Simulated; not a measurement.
Basis sets compared for Ti(C5H4CCH)Cl3 (C7H5Cl3Ti). Total charge 0; singlet. Geometry PBE0-D4/def2-SVP. The program on 4 threads of Arm Neoverse V2 on a shared host; times are rough, and most runs start from earlier orbitals.

```xyz
16

Ti   -0.1965    0.4952    1.3208
C    -0.1215   -0.1476   -0.9312
C    -1.1046    0.3803   -1.8078
C    -1.9393    0.8214   -2.5680
C    -0.2389   -1.3377   -0.1510
C     0.9200   -1.4559    0.6386
C     1.7672   -0.3518    0.3535
C     1.1356    0.4495   -0.6168
H    -2.6833    1.2192   -3.2337
H    -1.1025   -1.9985   -0.1436
H     1.1115   -2.2285    1.3812
H     2.7164   -0.1361    0.8411
H     1.5028    1.3877   -1.0260
Cl   -0.1524    2.6733    1.0223
Cl    0.7110    0.1964    3.3048
Cl   -2.3256    0.0330    1.6158
```

The 6-31G sets use Cartesian d functions.

Binding counts from free atoms (Ti triplet, C triplet, H doublet, Cl doublet) in the same basis, without a counterpoise term.

```
           level  functions  energy (Eh)  HOMO (eV)  LUMO (eV)  binding per atom (eV)  wall time
       HF/STO-3G         85   -2468.5693      -8.18       4.60                   4.52     0.75 s
        HF/6-31G        141   -2494.7462      -9.89       0.56                   3.15      2.5 s
 PBE-D4/def2-SVP        208   -2498.1559      -6.30      -3.67                   5.14      4.7 s
PBE0-D4/def2-SVP        208   -2498.2923      -7.43      -2.95                   4.96      7.5 s
```

Task: Estimate the rows for PBE-D4/def2-TZVP, PBE0-D4/def2-TZVP (with forces).

Result: 
```json
{"level": "PBE-D4/def2-TZVP", "functions": "403", "energy (Eh)": "-2499.0312", "HOMO (eV)": "-6.40", "LUMO (eV)": "-3.78", "binding per atom (eV)": "–", "wall time": "9.5 s"}
{"level": "PBE0-D4/def2-TZVP (with forces)", "functions": "403", "energy (Eh)": "-2499.1610", "HOMO (eV)": "-7.45", "LUMO (eV)": "-2.95", "binding per atom (eV)": "4.90", "wall time": "33 s"}
```
